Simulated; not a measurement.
Pb3+, configuration [Xe] 4f14 5d10 6s0.75 6d0.25 (fractional occupations, a model configuration).

Method: scalar-relativistic Kohn-Sham, XLYP, spin-polarised, spherical densities, finite nucleus; open shells are filled with parallel spins first (spin-orbit coupling, left out, can overturn this in heavy ions); Fermi nuclear charge, rms radius 5.5012 fm; computed with a radial shooting solver on a logarithmic mesh with Libxc functionals.

Energy parts (eV):
total: -568067.31
kinetic: 641627.18
electron-nucleus: -1415506.14
Hartree: 216359.17
exchange-correlation: -10547.53

Orbitals (lengths in bohr, moments of r in powers of bohr):
orbital	occ.	eigenvalue (eV)	<r^2>
1s up	1	-88117.67	0.0003574
1s down	1	-88117.65	0.0003574
2s up	1	-15786.90	0.005422
2s down	1	-15786.89	0.005422
2p up	3	-13551.89	0.004617
2p down	3	-13551.88	0.004617
3s up	1	-3812.253	0.03486
3s down	1	-3812.238	0.03486
3p up	3	-3171.040	0.03611
3p down	3	-3171.025	0.03611
3d up	5	-2515.330	0.02992
3d down	5	-2515.316	0.02992
4s up	1	-885.8668	0.1666
4s down	1	-885.8419	0.1666
4p up	3	-675.6264	0.1909
4p down	3	-675.5990	0.1909
4d up	5	-431.8153	0.2143
4d down	5	-431.7834	0.2143
5s up	1	-173.7628	0.8155
5s down	1	-173.6957	0.8150
4f up	7	-162.6317	0.2466
4f down	7	-162.5959	0.2466
5p up	3	-115.4657	1.073
5p down	3	-115.3685	1.071
5d up	5	-50.4335	1.885
5d down	5	-50.1651	1.871
6s up	0.75	-38.7053	4.883
6s down	0	-38.1252	4.941
6d up	0.25	-15.5307	15.49

The highest occupied level is 6d up at -15.531 eV. The configuration is held as typed, so some empty levels lie below it. The electron density at the nucleus is 2.957e+06 e/bohr^3 (large components only). Summed over all electrons, <r^2> = 42.08 bohr^2, which gives a Langevin (diamagnetic) susceptibility term of -33.3 x 10^-6 cm^3/mol. The density falls to 0.001 e/bohr^3 at r = 3.58 bohr. The spin density at the nucleus is 248.8 e/bohr^3 (1s 0.7, 2s 0.2, 3s 0.1, 4s 0.0, 5s -0.3, 6s 248.1).

Cost: the run behind this took 0.29 s of wall time on one thread (processor not recorded).
